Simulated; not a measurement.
`C[Si](F)(Cl)I` + HCl → `C[Si](Cl)(Cl)I` + H–F at 500 K and 1 bar (ligand exchange at the Si–F bond).

Gas-phase electronic energies from the program, PBE0-D4/def2-TZVP geometries. CCSD(T)/CBS is the MP2 limit (def2-TZVPP, def2-QZVPP) plus CCSD(T) − MP2 in def2-TZVPP, frozen cores. This one scheme is used for every species. def2 core potentials past Kr. For I outer-core shells are correlated without core-valence functions, which leaves a few kJ/mol of doubt a bond.

```tsv
species	CCSD(T)/CBS energy (Eh)	H − E (kJ/mol)	S (J/(mol·K))
`C[Si](F)(Cl)I`	-1186.13105	157.3	427.4
HCl	-460.38127	32.5	201.9
`C[Si](Cl)(Cl)I`	-1546.10079	155.8	440.0
H–F	-100.39570	39.4	188.7
```

H − E and S are ideal-gas, rigid-rotor, harmonic terms from PBE0-D4/def2-TZVP, for one conformer and one mirror image of each species. 1 Eh = 2625.50 kJ/mol, R = 8.31446 J/(mol·K).

Q: By hand: ΔE, ΔH, ΔS and ΔG.

A: ΔE = (-1546.10079) + (-100.39570) − (-1186.13105) − (-460.38127) = 0.01583 Eh = 41.6 kJ/mol. Δ(H − E) = 155.8 + 39.4 − 157.3 − 32.5 = 5.4, so ΔH = 47.0 kJ/mol. ΔS = 440.0 + 188.7 − 427.4 − 201.9 = -0.6 J/(mol·K). ΔG = 47.0 − 500 × (-0.6)/1000 = 47.3 kJ/mol.

Q: By hand: the equilibrium constant, and the temperature at which ΔG would vanish if ΔH and ΔS stayed fixed.

A: log₁₀ K = −ΔG/(RT ln 10) = -4.9. ΔH and −TΔS have one sign here, so there is no such temperature. One of them is within its doubt of zero, so this could turn.

The number of gas molecules stays the same, so ΔS is small and ΔH decides. A doubt of 5 kJ/mol in ΔE shifts log₁₀ K by 0.5 here. Other conformers and mirror images would add mixing entropy, several J/(mol·K) or more a flexible species. These are equilibria of isolated gas molecules and say nothing of rates. Largest T1 diagnostic: 0.009 (customary marks: 0.02 for closed shells, 0.045 for open ones).

Wall times of runs on species here (2 to 8 atoms): CCSD(T)/def2-QZVPP single point (2 runs), 0.75 to 0.95 s each on 2 threads; PBE0-D4/def2-TZVP relaxation (4 runs), 0.65 to 20 s each on 2 to 4 threads; MP2/def2-QZVPP single point (2 runs), 13 s each on 4 threads; CCSD(T)/def2-TZVPP single point (4 runs), 0.25 s to 1.9 min each on 2 to 4 threads. They ran on Intel Xeon Platinum 8488C or Intel Xeon Platinum 8581C (where recorded). Some hosts were shared with other jobs. The program was a development build.
